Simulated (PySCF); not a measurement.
Members of one series of related molecules.

All values: PBE0/pcSseg-1 (PySCF) at GFN2-xTB geometries, gas phase, one conformer each.

Question: Rank by the lowest IAO charge on any atom, lowest value first.
A. `[SiH3]C(C)(/C(CO)=C/C)C`
B. `C/C=C(/OC)C(C)(C)[SiH3]`
C. `C/C=C(\O[SiH3])C(C)(C)[SiH3]`
D. `C/C=C(\C)C(C)(C)[SiH3]`

Answer: C (-0.612 e), A (-0.525 e), D (-0.429 e), B (-0.411 e).

Question: Rank by the lowest Hirshfeld charge on any atom, highest value first.
A. `C/C=C(\C#N)C(C)(C)[SiH3]`
B. `C/C=C(\C)C(C)(C)[SiH3]`
C. `C/C=C(\CO)C(C)(C)[SiH3]`

Answer: B (-0.119 e), C (-0.181 e), A (-0.217 e).

Question: Rank by HOMO–LUMO gap, lowest first.
A. `C(=C(\OC)C([SiH3])(C)C)/C`
B. `C/C=C(\Cl)C(C)(C)[SiH3]`
C. `C/C=C(\C#N)C(C)(C)[SiH3]`
D. `[SiH3]C(C)(/C(O[SiH3])=C/C)C`

Answer: C (6.24 eV), D (6.87 eV), B (7.21 eV), A (7.40 eV).

All values together:

| SMILES | change | formula | μ (D) | HOMO (eV) | LUMO (eV) | lowest IAO charge (e) | highest IAO charge (e) | lowest Hirshfeld charge (e) | highest Hirshfeld charge (e) |
| --- | --- | --- | --- | --- | --- | --- | --- | --- | --- |
| C/C=C/C(C)(C)[SiH3] | parent | C6H14Si | 0.54 | -6.75 | 0.39 | -0.420 (C) | +0.591 (Si) | -0.118 (C) | +0.303 (Si) |
| C/C=C(\Cl)C(C)(C)[SiH3] | H on C replaced by Cl | C6H13ClSi | 1.75 | -6.94 | 0.27 | -0.426 (C) | +0.583 (Si) | -0.124 (C) | +0.282 (Si) |
| C/C=C(\O[SiH3])C(C)(C)[SiH3] | H on C replaced by OSiH3 | C6H16OSi2 | 1.36 | -6.57 | 0.30 | -0.612 (O) | +0.866 (Si) | -0.178 (O) | +0.389 (Si) |
| C/C=C(\C#N)C(C)(C)[SiH3] | H on C replaced by CN | C7H13NSi | 3.96 | -7.35 | -1.11 | -0.429 (C) | +0.590 (Si) | -0.217 (N) | +0.306 (Si) |
| C/C=C(\CO)C(C)(C)[SiH3] | H on C replaced by CH2OH | C7H16OSi | 2.61 | -6.98 | 0.29 | -0.525 (O) | +0.591 (Si) | -0.181 (O) | +0.274 (Si) |
| C/C=C(/OC)C(C)(C)[SiH3] | H on C replaced by OCH3 | C7H16OSi | 2.05 | -6.34 | 1.07 | -0.411 (C) | +0.606 (Si) | -0.119 (C) | +0.273 (Si) |
| C/C=C(\C)C(C)(C)[SiH3] | H on C replaced by CH3 | C7H16Si | 0.59 | -6.50 | 0.45 | -0.429 (C) | +0.582 (Si) | -0.119 (C) | +0.302 (Si) |

Conformers: `[CH3:1]/[CH:2]=[CH:3]/[C:4]([CH3:5])([CH3:6])[SiH3:7]` with C2–C3–C4–C5 136°; `[CH3:1]/[CH:2]=[C:3](\[Cl:4])[C:5]([CH3:6])([CH3:7])[SiH3:8]` with C2–C3–C5–C6 109°; `[CH3:1]/[CH:2]=[C:3](\[O:4][SiH3:5])[C:6]([CH3:7])([CH3:8])[SiH3:9]` with C2–C3–O4–Si5 59°, C2–C3–C6–C7 17°; `[CH3:1]/[CH:2]=[C:3](\[C:4]#[N:5])[C:6]([CH3:7])([CH3:8])[SiH3:9]` with C2–C3–C6–C7 11°; `[CH3:1]/[CH:2]=[C:3](\[CH2:4][OH:5])[C:6]([CH3:7])([CH3:8])[SiH3:9]` with C2–C3–C4–O5 107°, C3–C4–O5–H -62°, C2–C3–C6–C7 -11°; `[CH3:1]/[CH:2]=[C:3](/[O:4][CH3:5])[C:6]([CH3:7])([CH3:8])[SiH3:9]` with C2–C3–O4–C5 0°, C2–C3–C6–C7 59°; `[CH3:1]/[CH:2]=[C:3](\[CH3:4])[C:5]([CH3:6])([CH3:7])[SiH3:8]` with C2–C3–C5–C6 -8°.

Question: Give the shifts from the parent, `C/C=C/C(C)(C)[SiH3]`.

Answer: 
| SMILES | change in μ (D) | change in HOMO (eV) | change in LUMO (eV) |
| --- | --- | --- | --- |
| C/C=C(\Cl)C(C)(C)[SiH3] | +1.21 | -0.19 | -0.12 |
| C/C=C(\O[SiH3])C(C)(C)[SiH3] | +0.82 | +0.18 | -0.09 |
| C/C=C(\C#N)C(C)(C)[SiH3] | +3.42 | -0.60 | -1.50 |
| C/C=C(\CO)C(C)(C)[SiH3] | +2.07 | -0.23 | -0.10 |
| C/C=C(/OC)C(C)(C)[SiH3] | +1.51 | +0.41 | +0.68 |
| C/C=C(\C)C(C)(C)[SiH3] | +0.05 | +0.25 | +0.06 |

Run times: 7 timed runs behind this (PBE0/pcSseg-1 NMR shielding; inputs of 21 to 25 atoms) took 29 s to 3.2 min of wall time each (median 2.7 min), on one thread of Intel Xeon 6975P-C or Intel Xeon at 2.5 GHz. The hosts were shared, so the times are rough.
